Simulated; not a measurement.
Values are calculated unless marked as measured or tabulated.
All-electron atom: the rutherfordium ion Rf2+ in [Rn] 5f14 7s1 6f1 (not the ground configuration).

Level of theory: scalar-relativistic Kohn-Sham, LDA (Slater exchange, Perdew-Wang correlation), spin-polarised, spherical densities, finite nucleus; open shells are filled with parallel spins first (spin-orbit coupling, left out, can overturn this in heavy ions); Fermi nuclear charge, rms radius 5.95 fm (estimated from 0.836 A^(1/3) + 0.57 fm) (a radial shooting solver on a logarithmic mesh with Libxc functionals).

Energy parts (hartree):
part                       energy
total                 -38441.3639
kinetic                48059.0244
electron-nucleus      -99872.0751
Hartree                13945.5556
exchange-correlation    -573.8688

Orbitals (lengths in bohr, moments of r in powers of bohr; r(max) is where P^2 peaks):
| orbital | occ. | eigenvalue (hartree) | r(max) | <r^2> |
|---|---|---|---|---|
| 1s up | 1 | -5790.056 | 0.006359 | 0.0001814 |
| 1s down | 1 | -5790.056 | 0.006359 | 0.0001814 |
| 2s up | 1 | -1138.523 | 0.03950 | 0.002663 |
| 2s down | 1 | -1138.523 | 0.03950 | 0.002663 |
| 2p up | 3 | -897.7896 | 0.03522 | 0.002578 |
| 2p down | 3 | -897.7893 | 0.03522 | 0.002578 |
| 3s up | 1 | -298.9573 | 0.1130 | 0.01715 |
| 3s down | 1 | -298.9570 | 0.1130 | 0.01715 |
| 3p up | 3 | -233.9050 | 0.1191 | 0.01950 |
| 3p down | 3 | -233.9047 | 0.1191 | 0.01950 |
| 3d up | 5 | -187.8761 | 0.09803 | 0.01646 |
| 3d down | 5 | -187.8758 | 0.09803 | 0.01646 |
| 4s up | 1 | -82.04273 | 0.2504 | 0.07727 |
| 4s down | 1 | -82.04231 | 0.2504 | 0.07727 |
| 4p up | 3 | -60.90929 | 0.2741 | 0.09399 |
| 4p down | 3 | -60.90882 | 0.2741 | 0.09399 |
| 4d up | 5 | -43.37834 | 0.2765 | 0.1014 |
| 4d down | 5 | -43.37784 | 0.2765 | 0.1014 |
| 4f up | 7 | -26.10040 | 0.2348 | 0.09410 |
| 4f down | 7 | -26.09992 | 0.2348 | 0.09410 |
| 5s up | 1 | -20.08835 | 0.5048 | 0.3081 |
| 5s down | 1 | -20.08760 | 0.5048 | 0.3081 |
| 5p up | 3 | -13.19819 | 0.5693 | 0.4036 |
| 5p down | 3 | -13.19731 | 0.5693 | 0.4036 |
| 5d up | 5 | -7.06479 | 0.6318 | 0.5376 |
| 5d down | 5 | -7.06364 | 0.6317 | 0.5375 |
| 6s up | 1 | -3.68491 | 1.045 | 1.446 |
| 6s down | 1 | -3.68193 | 1.045 | 1.443 |
| 6p up | 3 | -2.06007 | 1.277 | 2.321 |
| 6p down | 3 | -2.05183 | 1.276 | 2.298 |
| 5f up | 7 | -1.48430 | 0.7420 | 1.049 |
| 5f down | 7 | -1.48165 | 0.7419 | 1.042 |
| 7s up | 1 | -0.86485 | 2.488 | 8.401 |
| 7s down | 0 | -0.82019 | 2.463 | 8.320 |
| 6f up | 1 | -0.24808 | 4.471 | 29.61 |
| 6f down | 0 | -0.21398 | 4.868 | 35.49 |

The highest occupied level is 6f up at -6.751 eV. The configuration is held as typed, so some empty levels lie below it. The electron density at the nucleus is 1.941e+07 e/bohr^3 (large components only). The density falls to 0.001 e/bohr^3 at r = 4.69 bohr. The spin density at the nucleus is 790.1 e/bohr^3 (1s 2.4, 2s 0.6, 3s 0.2, 4s -0.1, 5s -0.1, 6s -7.2, 7s 794.3). Summed over all electrons, <r^2> = 81.19 bohr^2, which gives a Langevin (diamagnetic) susceptibility term of -64.3 x 10^-6 cm^3/mol. Spin moment in Bohr magnetons: 2.

Timing: the calculation behind this took 0.5 s of wall time on one thread (processor not recorded).
